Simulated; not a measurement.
Candidate structures and what became of them. HfF2Cl2. Multiplicity 1 throughout.

The numbers are results of PBE/def2-TZVP with def2 ECPs, restricted, not measurements.

```json
[
 {"": "A", "start": "tetrahedral", "first stationary point": "minimum", "final structure": "same bonds, tetrahedral", "point group": "C2v", "ΔE (kcal/mol)": "0.0"},
 {"": "B", "start": "square pyramidal with the centre at the apex", "first stationary point": "first-order saddle (Cs; four-coordinate with largest angles of 172° and 172°, trans Cl/F, Cl/F; against the end: Cl–Hf 2.39 against 2.34 Å; sorted bond angles differing by up to 62°)", "final structure": "same bonds, tetrahedral", "point group": "C2v", "ΔE (kcal/mol)": "0.0"},
 {"": "C", "start": "seesaw, trans F/F", "first stationary point": "minimum", "final structure": "same bonds, tetrahedral", "point group": "C2v", "ΔE (kcal/mol)": "0.0"},
 {"": "D", "start": "square planar, trans Cl/F, Cl/F", "first stationary point": "saddle of order 1 or more (C2v; square planar, trans Cl/F, Cl/F; against the end: Cl–Hf 2.39 against 2.34 Å; sorted bond angles differing by up to 68°)", "final structure": "same bonds, tetrahedral", "point group": "C2v", "ΔE (kcal/mol)": "0.0"},
 {"": "E", "start": "trigonal monopyramidal, Cl at the apex", "first stationary point": "minimum", "final structure": "same bonds, tetrahedral", "point group": "C2v", "ΔE (kcal/mol)": "0.0"},
 {"": "F", "start": "square planar, trans Cl/F, Cl/F", "first stationary point": "saddle of order 1 or more (C2v; square planar, trans Cl/F, Cl/F; against the end: Cl–Hf 2.39 against 2.34 Å; sorted bond angles differing by up to 68°)", "final structure": "same bonds, tetrahedral", "point group": "C2v", "ΔE (kcal/mol)": "0.0"},
 {"": "G", "start": "square pyramidal with the centre at the apex", "first stationary point": "first-order saddle (Cs; four-coordinate with largest angles of 171° and 171°, trans Cl/F, Cl/F; against the end: Cl–Hf 2.39 against 2.34 Å; sorted bond angles differing by up to 62°)", "final structure": "same bonds, tetrahedral", "point group": "C2v", "ΔE (kcal/mol)": "0.0"}
]
```

A symmetric start tends to keep its symmetry and may stop on a saddle point; such points were followed down their imaginary modes. ΔE is the electronic energy of the final structure above the lowest one found. Bonds are judged by distance (1.2 times the sum of covalent radii, 1.32 for bridging hydrogen, 1.5 where pieces are held stiffly; atoms across a flat four-ring of two O, N, S or halogen bridges, and doubly bridged s-block atoms, are not joined). A few starts can't show that the lowest structure is among them.
Spin–orbit coupling is left out, which matters for heavy atoms.
